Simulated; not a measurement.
All-electron atom: Rn XXIV in [Kr] 4d10 4f14 5s2 5p1 (the NIST ground configuration).

Calculated with a radial shooting solver on a logarithmic mesh with Libxc functionals: non-relativistic Kohn-Sham, LDA (Slater exchange, Perdew-Wang correlation), spin-unpolarised, spherical densities, point nucleus; relativity is left out, which matters for an element this heavy.

Energy parts (eV):
total: -589246.34
kinetic: 589093.84
electron-nucleus: -1364332.01
Hartree: 195792.30
exchange-correlation: -9800.47

Orbitals (lengths in bohr, moments of r in powers of bohr; <r^-3> diverges for s and p1/2):
orbital  occ.  eigenvalue (eV)  <r^-3>      <r^2>  <1/r>
1s          2        -87783.92       -  0.0004138  85.40
2s          2        -15442.88       -   0.006387  20.19
2p          6        -14926.57   22780   0.004696  20.24
3s          2        -4184.907       -    0.03889  7.899
3p          6        -3935.588    5080    0.03559  7.863
3d         10        -3469.164   917.4    0.02710  7.809
4s          2        -1389.860       -     0.1775  3.546
4p          6        -1277.598    1283     0.1790  3.470
4d         10        -1069.062   211.0     0.1799  3.317
4f         14        -782.9007   52.17     0.1740  3.069
5s          2        -643.8894       -     0.6618  1.772
5p          1        -597.6794   378.1     0.7003  1.712

The highest occupied level is 5p at -597.68 eV. For comparison, the ionisation energy in NIST's Atomic Spectra Database is 680 eV (theoretical). In exact Kohn-Sham theory the highest level is minus the ionisation energy, but local and semilocal functionals leave it too shallow, through self-interaction and a potential that decays too fast; potentials with the right tail come closer. The density falls to 0.001 e/bohr^3 at r = 1.63 bohr. Virial ratio -V/T = 2.00026.

Beside tabulated values, note that spin-unpolarised runs miss the spin-polarisation part of the exchange energy of open shells.

Timing: the calculation behind this took 0.09 s (wall time) on one thread (processor not recorded).
